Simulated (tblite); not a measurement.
Computed values, GFN2-xTB/tblite, gas phase, harmonic and unscaled. Errors from tens to a few hundred cm⁻¹ against measured bands are possible. One conformer each. Open shells enter through the occupations alone, without spin polarisation, and single modes of such species can be off by tens of per cent. Thermal functions are those of the rigid rotor and harmonic oscillator, without mixing of conformers.

Problem. Order these by their heat capacity Cp at 298.15 K, highest first (J/(mol K)).
A. `C[CH][C@H]1C=C1C` [radical]
B. `C=[C]C1(C)CC1` [radical]
C. `N(/C[CH]C=O)=C/C` [radical]
D. `O=S(=O)(C([CH2])=C)O` [radical]

Solution. D (134.7), C (126.6), A (122.9), B (116.7).

```csv
SMILES,atoms,mass (u),symmetry number,modes under 300 cm⁻¹,ZPE (kJ/mol),S translation (J/(mol K)),S rotation,S vibration,S spin,S,Cp
[CH2]C(=C)S(=O)(=O)O,12,121.00,1,4,202.2,168.7,115.3,89.3,5.8,379.0,134.7
C/C=N\C[CH]C=O,15,98.06,1,6,307.7,166.0,116.5,101.9,5.8,390.1,126.6
C[CH][C@H]1C=C1C,15,81.07,1,5,325.2,163.7,112.3,87.4,5.8,369.1,122.9
C=[C]C1(C)CC1,15,81.07,1,4,329.7,163.7,110.9,69.1,5.8,349.5,116.7
```

Entropies and Cp are for 298.15 K and 1 bar.

Timing: 4 timed runs behind this (GFN2-xTB harmonic vibrations; inputs of 12 to 15 atoms) took 0.25 to 0.58 s of wall time each, on one thread of various Arm Neoverse processors. The hosts were shared with other jobs, which can slow a run.
